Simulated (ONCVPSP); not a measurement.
# Plane-wave convergence, ONCV potential for Lr (Z = 103)

```json
{
 "Element": "lawrencium",
 "Generator": "ONCVPSP 4.0.1",
 "Type": "optimised norm-conserving Vanderbilt (ONCV)",
 "Functional": "PBE",
 "Relativity": "scalar-relativistic",
 "Frozen core": "[Xe] 4f14 5d10",
 "Valence charge": "25",
 "Reference configuration": "5f14 6s2 6p6 7s2 7p1",
 "Partial waves": "6s+7s: rc 1.90 bohr, ncon 3, nbas 7, qcut 8.1 1/bohr, 2 projectors; 6p+7p: rc 2.26 bohr, ncon 4, nbas 7, qcut 6.2 1/bohr, 3 projectors, debl 3.5 Ha; d scattering state at 0.06 Ha: rc 1.90 bohr, ncon 4, nbas 9, qcut 4.8 1/bohr, 1 projector; 5f: rc 1.40 bohr, ncon 3, nbas 7, qcut 11.1 1/bohr, 2 projectors, debl 2.9 Ha",
 "Local potential": "polynomial inside 1.30 bohr (lpopt 5, dvloc0 0 Ha)",
 "Core correction": "Teter function, fcfact 6, rcfact 1.4"
}
```

In the d channel the program set the typed energies aside and used 0.050 Ha.

Task: For each optimised wave give the share of its norm inside rc, the residual kinetic energy above qcut (Ha) and the cutoffs (Ha) for errors of 10, 1, 0.1 and 0.01 mHa per electron.

Result:

```tsv
wave	norm inside rc	residual KE	10 mHa	1 mHa	0.1 mHa	0.01 mHa
6s	0.960	5.1e-08	16.4	20.9	24.6	27.4
7s	0.072	1.4e-08	13.0	18.3	22.6	26.0
6p	0.919	3.7e-07	5.5	7.5	13.4	16.1
7p	0.030	3.5e-07	3.7	5.7	11.5	15.5
p projector 3	0.148	1.8e-04	10.0	16.1	20.6	41.8
d projector 1	0.034	1.3e-05	3.4	5.7	7.5	14.0
5f	0.847	3.8e-05	47.1	53.6	59.0	123.3
f projector 2	0.061	4.5e-05	44.4	52.8	59.3	99.4
```

The occupied waves need 54 Ha and 59 Ha for 1 and 0.1 mHa. Note: no bound ghost flagged; GHOST(+) flagged for s at 11.1 eV, p at 234.0 eV. 2 of 4 tests not solved or not reliable.

Time and hardware: the ONCVPSP run behind this took 4.5 s of wall time on one thread (processor not recorded).
